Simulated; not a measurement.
Program: an electronic-structure code. Geometries: PBE0-D4/def2-TZVP. ΔE: electronic, gas phase. CCSD(T)/CBS is the MP2 limit (def2-TZVPP, def2-QZVPP) plus CCSD(T) − MP2 in def2-TZVPP, frozen cores. This one scheme is used for every species. Functionals use def2-TZVPP. One conformer a species, not always the lowest.

Reaction (ligand exchange at the Si–C bond): `C#C[SiH](F)OC` + H₂S → `CO[SiH](F)S` + acetylene

Is it downhill or uphill in electronic energy at CCSD(T)/CBS, and by how much? (An estimate is asked.)

Computed: Downhill: ΔE = -4.1 kcal/mol.

What do these levels give: PBE-D4, BLYP, r2SCANh, r2SCAN0, HF/def2-TZVPP, CCSD(T)/def2-TZVPP? (Best estimate.)

The program gave: PBE-D4 -4.8, BLYP -3.4, r2SCANh -4.6, r2SCAN0 -4.7, HF/def2-TZVPP -3.0, CCSD(T)/def2-TZVPP -3.3 kcal/mol.

Largest T1 diagnostic among the species: 0.013.

At CCSD(T), def2-SVP lies +1.5 kcal/mol from the extrapolated value and def2-TZVPP +0.8 kcal/mol. Leaving LDA and LC-ωPBE aside and taking each functional with its dispersion term where it has one, the values, not all of them listed here, spread over 1.3 kcal/mol, from PBE0-D4 to BLYP-D4.

Wall-clock times of runs on species here (3 to 11 atoms): BLYP-D4/def2-TZVPP single point (4 runs), 0.2 to 2.5 s each; PBE0-D4/def2-TZVP vibrational analysis (4 runs), 2.9 s to 3.2 min each. They ran on 2 to 4 threads of Arm Neoverse V1 or Intel Xeon at 2.8 GHz (where recorded). Some hosts were shared, and the program was a development build.
